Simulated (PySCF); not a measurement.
Deuteron quadrupole couplings in `C=C(C)CC(F)=C=O`

C6H7FO.
Structure used (GFN2-xTB), in Å, numbered top down from 1:
```
atom  x, y, z in Å
C1    -1.010    1.355   -0.768
C2    -0.709    0.324    0.005
C3    -1.568   -0.895    0.120
C4     0.562    0.301    0.820
C5     1.604   -0.588    0.182
F6     1.452   -1.931    0.381
C7     2.560   -0.127   -0.571
O8     3.398    0.392   -1.193
H9    -1.910    1.378   -1.359
H10   -0.373    2.220   -0.839
H11   -1.007   -1.783   -0.169
H12   -1.889   -1.033    1.152
H13   -2.447   -0.815   -0.513
H14    0.363   -0.099    1.817
H15    0.971    1.307    0.913
```

Level: PBE0/pcSseg-1 (PySCF, non-relativistic); Q(2H) = 0.00286 b; rigid geometry, the same for H and D, with no vibrational averaging.

Problem. Rank these positions by the coupling χzz of a deuteron there, largest first.
A. H13 (methyl hydrogen)
B. H14 (methylene hydrogen)
C. H10 (vinylic hydrogen)
D. H11 (methyl hydrogen)

Solution. C (227 kHz), A (212 kHz), D (207 kHz), B (201 kHz).

Problem. What are Vzz, η and χzz (234.96 MHz × Q × Vzz) at all hydrogens?

Solution. 
```tsv
atom	bonded to	bond length (Å)	Vzz (au)	η	χzz (kHz)
H9	C1	1.076	0.3389	0.06	228
H10	C1	1.077	0.3378	0.07	227
H11	C3	1.089	0.3078	0.03	207
H12	C3	1.090	0.3106	0.03	209
H13	C3	1.086	0.3161	0.03	212
H14	C4	1.093	0.2996	0.02	201
H15	C4	1.090	0.3042	0.03	204
```

Problem. How does χzz go with the bond length over the 7 C–H bonds?

Solution. A straight-line fit has a slope of -16.1 kHz for each 0.01 Å, with a correlation coefficient of -0.99, over lengths from 1.076 to 1.093 Å. The longer bonds have the smaller couplings here.

Problem. A static deuteron (I = 1) shows a doublet split by (3/2)χ, (3/4)χ(1 + η) and (3/4)χ(1 − η) with the field along z, y and x of the gradient. What are these for H13?

Solution. With |χ| = 212.4 kHz and η = 0.030: 319, 164 and 154 kHz, to first order and without motion.

One conformer (not necessarily the lowest) at the GFN2-xTB geometry, without solvent, vibrations or thermal averaging. GFN2-xTB bond lengths can be off by several hundredths of an ångström, more for odd bonds, and the gradients follow them. With so small a basis the couplings can be 20 % off.

The run behind these numbers computed NMR shieldings as well. Hardware: Arm Neoverse V2, one thread (shared host). Cost: 21 s, 0.81 GiB resident at most.
